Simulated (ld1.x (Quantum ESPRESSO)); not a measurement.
## Wu–Cohen PAW dataset for Fr (Z = 87), scalar-relativistic all-electron reference.

francium (Fr), PAW, made with ld1.x (Quantum ESPRESSO) 7.5 (Wu–Cohen, scalar-relativistic). Core [Xe] 4f14 5d10 6s2, reference 6p6 6d0 7s0 7p0 (charge +1). Waves: 7s (bound, empty): rcut 2.50, rcutus 3.50 bohr; 7s channel at 1.1 Ry: rcut 2.50, rcutus 3.50 bohr; 6p (bound): rcut 3.35, rcutus 4.10 bohr; 7p (bound, empty): rcut 3.35, rcutus 4.10 bohr; 6d (bound, empty): rcut 3.80, rcutus 4.75 bohr; 6d channel at 0.2 Ry: rcut 3.80, rcutus 4.75 bohr. Local part: all-electron potential smoothed inside 3.70 bohr (lloc = -1). Core correction: Bessel-smoothed model core inside 3.55 bohr. Augmentation charge: PSQ, inside the norm-conserving radii.

Poles of the logarithmic derivatives, all-electron (AE) and pseudo (PS). Narrow ghost or core levels that the grid stepped over were put in at their known energies. s: poles at -2.5, -0.0, 2.3 (AE) and -0.0, 2.1 (PS) Ry. p: poles at -1.3, 0.6, 3.1 (AE) and -1.3, 0.6, 3.5 (PS) Ry. d: poles at -0.1, 1.7, 4.4 (AE) and -0.1, 1.7 (PS) Ry. Test radius 5.16 bohr.

* Configuration tests: test run stopped at test 4 of 6 (negative rho), 2 before it not solved; not counted: 6p6 6d0 7s1 7p0 (solver errors, printed error -223 eV); 6p6 6d0 7s0.5 7p0 (solver errors, printed error -508 meV)
* Lowest eigenvalue of the overlap operator: -0.11 (p channel); it is negative, so in a basis up to 400 Ry S is not positive definite and the file is unfit for use
* Density cutoff estimated by the generator: 55 Ry

The ghost test of this file was not conclusive. Its overlap operator is not positive definite in a basis up to 400 Ry (lowest eigenvalue s -0.02, p -0.11, d -0.02), so the file is unfit for use: the generalised eigenproblem breaks down once the basis is large enough, and its test numbers describe a broken file.

The run behind this took 2.1 s on one thread (processor not recorded).
